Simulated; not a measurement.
Values are calculated unless marked as measured or tabulated.
Species: Ti+. Configuration: [Ar] 3d1.75 4s1 4d0.25 (fractional occupations, a model configuration). Level of theory: non-relativistic Kohn-Sham, r2SCAN, spin-polarised, spherical densities, point nucleus; open shells are filled with parallel spins first; meta-GGA in the generalised Kohn-Sham scheme (a radial shooting solver on a logarithmic mesh with Libxc functionals).

Unscreened Slater integrals over Kohn-Sham orbitals (hartree). They are taken over the spin-up orbitals. Empty in this configuration: 4p.

| integral | value |
|---|---|
| F0(4d,4d) | 0.13355 |
| F2(4d,4d) | 0.068760 |
| F4(4d,4d) | 0.045337 |
| F0(4d,4s) | 0.16741 |
| G2(4d,4s) | 0.029875 |
| F0(4d,3d) | 0.18182 |
| F2(4d,3d) | 0.026876 |
| F4(4d,3d) | 0.011607 |
| G0(4d,3d) | 0.012505 |
| G2(4d,3d) | 0.011762 |
| G4(4d,3d) | 0.0083247 |
| F0(4d,3p) | 0.18579 |
| F2(4d,3p) | 0.022204 |
| G1(4d,3p) | 0.015375 |
| G3(4d,3p) | 0.010270 |
| F0(4d,4p) | 0.16255 |
| F2(4d,4p) | 0.063298 |
| G1(4d,4p) | 0.060512 |
| G3(4d,4p) | 0.037067 |
| F0(4s,4s) | 0.29142 |
| F0(4s,3d) | 0.35796 |
| G2(4s,3d) | 0.056892 |
| F0(4s,3p) | 0.37098 |
| G1(4s,3p) | 0.024916 |
| F0(4s,4p) | 0.26342 |
| G1(4s,4p) | 0.17342 |
| F0(3d,3d) | 0.64071 |
| F2(3d,3d) | 0.29231 |
| F4(3d,3d) | 0.18110 |
| F0(3d,3p) | 0.72248 |
| F2(3d,3p) | 0.33708 |
| G1(3d,3p) | 0.42009 |
| G3(3d,3p) | 0.25213 |
| F0(3d,4p) | 0.30712 |
| F2(3d,4p) | 0.079644 |
| G1(3d,4p) | 0.040066 |
| G3(3d,4p) | 0.032135 |
| F0(3p,3p) | 0.83426 |
| F2(3p,3p) | 0.41962 |
| F0(3p,4p) | 0.31594 |
| F2(3p,4p) | 0.059965 |
| G0(3p,4p) | 0.015294 |
| G2(3p,4p) | 0.017663 |
| F0(4p,4p) | 0.24299 |
| F2(4p,4p) | 0.12912 |

Derived for the open shells (J is the average intra-shell exchange parameter used in DFT+U). 3d: Racah B = F2/49 - 5 F4/441 = 0.003912 hartree, C = 35 F4/441 = 0.01437 hartree, C/B = 3.67, F4/F2 = 0.620, J = (F2 + F4)/14 = 0.03381 hartree. 4d: Racah B = F2/49 - 5 F4/441 = 0.0008892 hartree, C = 35 F4/441 = 0.003598 hartree, C/B = 4.05, F4/F2 = 0.659, J = (F2 + F4)/14 = 0.008150 hartree.

The run behind this needed 0.15 s (wall time) on one thread (processor not recorded).
